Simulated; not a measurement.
CH6SbSi (`[CH3][Sb][SiH3]`) radical. Total charge 0; spin multiplicity 2. Sb takes the def2 core potential.

```
atom    x (Å)    y (Å)    z (Å)
  C1  -0.5769   0.4593  -1.5668
 Sb2   1.4059   0.5933  -0.6946
 Si3   0.6037  -0.4332   1.5146
  H4  -0.9015  -0.5815  -1.5909
  H5  -0.5449   0.8536  -2.5816
  H6  -1.2835   1.0401  -0.9730
  H7   1.7257  -0.5471   2.4844
  H8   0.0369  -1.7922   1.2840
  H9  -0.4654   0.4078   2.1239
```

(1) List the harmonic frequencies (cm⁻¹, unscaled) at PBE0-D4/def2-TZVP. (Best estimate.)

(2) Is this a minimum?

(3) Give the ideal-gas thermochemistry at 298.15 K and 1 bar (rigid rotor, harmonic oscillator; point group Cs, symmetry number 1).

(4) And at 400, 500, 600, 800 and 1000 K?

(5) Rotational constants (cm⁻¹)?

## Answers

(1) Computed: 79, 104, 118, 309, 444, 493, 515, 719, 794, 862, 933, 937, 1225, 1449, 1450, 2195, 2205, 2223, 3062, 3156, 3168.

(2) Yes, all 21 modes are real.

(3) Zero-point energy 158.1 kJ/mol; H(298) − E = 177.8 kJ/mol; entropy 351.7 J/(mol·K), of which translation 172.8, rotation 111.0, vibration 62.2, electronic 5.8; G(298) − E = 72.9 kJ/mol. Modes under 100 cm⁻¹ are hindered rotations or soft bends, so the harmonic entropy is rough.

(4) 
```json
{"T (K)": "400", "H − E (kJ/mol)": "188.2", "S (J/mol/K)": "381.8", "G − E (kJ/mol)": "35.5"}
{"T (K)": "500", "H − E (kJ/mol)": "199.9", "S (J/mol/K)": "407.8", "G − E (kJ/mol)": "-4.0"}
{"T (K)": "600", "H − E (kJ/mol)": "212.7", "S (J/mol/K)": "431.1", "G − E (kJ/mol)": "-46.0"}
{"T (K)": "800", "H − E (kJ/mol)": "241.1", "S (J/mol/K)": "471.9", "G − E (kJ/mol)": "-136.4"}
{"T (K)": "1000", "H − E (kJ/mol)": "272.4", "S (J/mol/K)": "506.7", "G − E (kJ/mol)": "-234.3"}
```

(5) 0.2297, 0.09123, 0.06766.

Wall-clock times of runs on this molecule (9 atoms): PBE0-D4/def2-TZVP relaxation, 16 s; PBE0-D4/def2-TZVP vibrational analysis, 71 s. They ran on 4 threads (processor not recorded). The program was a development build.
